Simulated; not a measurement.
ZrCp2(CN)2 (C12H10N2Zr) was relaxed with PBE-D4 (def2-SVP) in these states: charge +1 doublet, charge -1 doublet, neutral singlet. The geometries follow in no particular order.

In the def2 sets Zr takes a core potential; there is no spin–orbit coupling.

A:

```tsv
atom	x (Å)	y (Å)	z (Å)
Zr1	0.059	0.268	0.468
C2	0.014	-2.037	-0.622
C3	-0.767	-2.122	0.572
C4	0.110	-1.950	1.675
C5	1.451	-1.720	1.156
C6	1.382	-1.761	-0.255
H7	-0.347	-2.236	-1.640
H8	-1.845	-2.325	0.635
H9	-0.169	-2.005	2.736
H10	2.359	-1.586	1.759
H11	2.231	-1.659	-0.943
C12	0.074	0.710	-2.033
C13	0.611	1.867	-1.416
C14	-0.442	2.480	-0.659
C15	-1.631	1.671	-0.784
C16	-1.319	0.586	-1.633
H17	0.595	0.065	-2.753
H18	1.631	2.256	-1.529
H19	-0.359	3.414	-0.084
H20	-2.609	1.894	-0.340
H21	-2.025	-0.174	-1.993
C22	-1.503	0.612	1.988
N23	-2.297	0.806	2.846
C24	1.916	1.205	1.207
N25	2.879	1.740	1.642
```

B:

```xyz
25

Zr    0.1944    0.1883    0.3041
C    -2.1092   -0.4593   -0.4273
C    -2.2019    0.8869    0.0298
C    -1.9481    0.8939    1.4367
C    -1.6988   -0.4463    1.8475
C    -1.7823   -1.2840    0.6924
H    -2.2723   -0.8034   -1.4559
H    -2.4185    1.7696   -0.5849
H    -1.9323    1.7816    2.0798
H    -1.4669   -0.7775    2.8658
H    -1.6364   -2.3716    0.6781
C     0.8156   -1.2960   -1.5928
C     1.9644   -1.2717   -0.7511
C     2.4866    0.0568   -0.7578
C     1.6814    0.8482   -1.6284
C     0.6365    0.0194   -2.1337
H     0.1960   -2.1749   -1.8101
H     2.3666   -2.1147   -0.1776
H     3.3478    0.4108   -0.1774
H     1.8286    1.9109   -1.8502
H    -0.1434    0.3293   -2.8404
C     0.4839    2.4004    0.5353
N     0.6418    3.5597    0.6900
C     1.2070   -0.7858    2.0523
N     1.7594   -1.2706    2.9757
```

C:

| atom | x (Å) | y (Å) | z (Å) |
| --- | --- | --- | --- |
| Zr1 | -0.156 | 0.264 | -0.041 |
| C2 | 1.619 | -0.690 | 1.376 |
| C3 | 0.664 | -0.120 | 2.282 |
| C4 | 0.713 | 1.303 | 2.120 |
| C5 | 1.683 | 1.607 | 1.128 |
| C6 | 2.249 | 0.382 | 0.657 |
| H7 | 1.864 | -1.755 | 1.287 |
| H8 | 0.018 | -0.664 | 2.982 |
| H9 | 0.070 | 2.027 | 2.633 |
| H10 | 1.915 | 2.606 | 0.744 |
| H11 | 3.026 | 0.286 | -0.111 |
| C12 | -0.079 | -2.034 | -0.921 |
| C13 | 0.088 | -1.178 | -2.062 |
| C14 | -1.150 | -0.490 | -2.268 |
| C15 | -2.068 | -0.909 | -1.269 |
| C16 | -1.416 | -1.862 | -0.425 |
| H17 | 0.667 | -2.736 | -0.530 |
| H18 | 0.991 | -1.074 | -2.675 |
| H19 | -1.336 | 0.274 | -3.031 |
| H20 | -3.084 | -0.524 | -1.129 |
| H21 | -1.864 | -2.371 | 0.437 |
| C22 | -2.025 | 1.146 | 0.912 |
| N23 | -3.002 | 1.523 | 1.465 |
| C24 | 0.181 | 2.052 | -1.407 |
| N25 | 0.431 | 2.937 | -2.153 |

Question: Judge from the bond lengths which geometry belongs to which state (an estimate).

Answer: A is the charge +1 doublet (Zr1–C2 2.551 Å, Zr1–C12 2.540 Å, Zr1–C24 2.207 Å); B is the neutral singlet (Zr1–C2 2.502 Å, Zr1–C12 2.487 Å, Zr1–C24 2.243 Å); C is the charge -1 doublet (Zr1–C2 2.464 Å, Zr1–C12 2.462 Å, Zr1–C24 2.275 Å).

At PBE-D4/def2-SVP the highest occupied level of the relaxed charge -1 doublet lies above zero (up to 0.55 eV). By energy differences its removal costs 1.78 eV (each at its own geometry, to the charge 0 singlet, at PBE0-D4/def2-TZVP).

Timing: 3 timed runs behind this (PBE-D4/def2-SVP relaxation; inputs of 25 atoms) took 19 to 62 s of wall time each, on one NVIDIA H100 GPU, with 2 threads of AMD EPYC 7R13. Launch command: `dft run in.yaml --threads 2 --pin off --events-out ev --progress --plain --max-ram 32768MiB --backend cuda --devices 0, --max-vram 18GiB`. The hosts and some GPUs were shared with other jobs. The program was a development build.
